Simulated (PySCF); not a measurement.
The dipole of `C[O][GeH2][PH2]` from its density and from atomic charges.

Coordinates (PBE0-D3(BJ)/def2-SVP, Å) and charges (e) from the PBE0/pcSseg-1 density (PySCF):

```
atom       x       y       z  Mulliken      IAO  Hirshfeld  ESP-fitted
  C1  -1.936   0.331   0.005   -0.0233  -0.1912    -0.0471     -0.2493
  O2  -0.620   0.664   0.340   -0.7054  -0.6059    -0.2516     -0.2890
 Ge3   0.719  -0.366  -0.233   +0.4152  +0.6945    +0.3518     +0.4077
  P4   2.604   0.655   0.637   -0.0794  -0.0699    -0.0008     -0.2822
  H5  -2.108   0.316  -1.090   +0.0930  +0.1155    +0.0312     +0.1140
  H6  -2.242  -0.655   0.406   +0.0943  +0.1163    +0.0319     +0.1054
  H7  -2.610   1.089   0.435   +0.1205  +0.1505    +0.0456     +0.1254
  H8   0.548  -1.788   0.349   -0.0120  -0.1033    -0.0725     -0.0494
  H9   0.661  -0.426  -1.778   -0.0174  -0.1085    -0.0738     -0.0920
 H10   3.473  -0.112  -0.202   +0.0505  -0.0031    -0.0098     +0.0997
 H11   2.535   1.735  -0.295   +0.0640  +0.0051    -0.0047     +0.1097
```

Problem. Compute μ = Σ q r for each scheme (1 e·Å = 4.803 D) and compare with the dipole of the full density.

Solution. The full density gives (-0.24, -0.94, -1.49) D, 1.78 D in size; dipole vectors point from the negative to the positive end.

```json
{"scheme": "Mulliken", "μx": "0.83", "μy": "-2.15", "μz": "-1.92", "size (D)": "3.00", "share of the full size (%)": "168", "angle to the full dipole (°)": "28"}
{"scheme": "IAO", "μx": "0.19", "μy": "-1.93", "μz": "-1.30", "size (D)": "2.33", "share of the full size (%)": "131", "angle to the full dipole (°)": "27"}
{"scheme": "Hirshfeld", "μx": "0.52", "μy": "-0.57", "μz": "-0.29", "size (D)": "0.82", "share of the full size (%)": "46", "angle to the full dipole (°)": "55"}
{"scheme": "ESP-fitted", "μx": "-0.23", "μy": "-0.95", "μz": "-1.48", "size (D)": "1.77", "share of the full size (%)": "99", "angle to the full dipole (°)": "1"}
```

Problem. Which set comes closest?

Solution. Length of the difference vector: ESP-fitted 0.02 D, IAO 1.09 D, Hirshfeld 1.47 D, Mulliken 1.66 D. Closest: ESP-fitted. The schemes that divide the density aren't constrained to reproduce the dipole.

Problem. What is left for the Hirshfeld atoms' own dipoles?

Solution. The shares of the density sum to the whole, so what Σ q r misses lies in dipoles about the nuclei. The atomic dipoles sum to (-0.24, -0.94, -1.49) − (0.52, -0.57, -0.29) = (-0.76, -0.37, -1.20) D, 1.47 D in size.

Problem. With the origin at the mean of the coordinates, (0.093, 0.131, -0.130) Å, which are the largest single terms, by size, of the Hirshfeld dipole along the direction of the full one?

Solution. O2 +0.70, H9 -0.57, Ge3 +0.45, H8 -0.19, H5 +0.15 D; all 11 atoms together +0.48 D. The single terms depend on the origin, their sum doesn't.

Problem. Give the size of the full dipole in other units.

Solution. 1.78 D = 0.701 au = 0.371 e·Å = 5.94 × 10⁻³⁰ C·m.

The structure is a single PBE0-D3(BJ)/def2-SVP conformer in the gas phase; no vibrational or solvent corrections. The calculation is non-relativistic, for germanium too.

Conformer computed: `[CH3:1][O:2][GeH2:3][PH2:4]`: C1–O2–Ge3–P4 -179°, H–P4–Ge3–O2 -167°, H–P4–Ge3–O2 -74°.

Timing: the PBE0/pcSseg-1 NMR shielding run behind this (11 atoms in its input) needed 12 s (wall time) on one thread (processor not recorded).
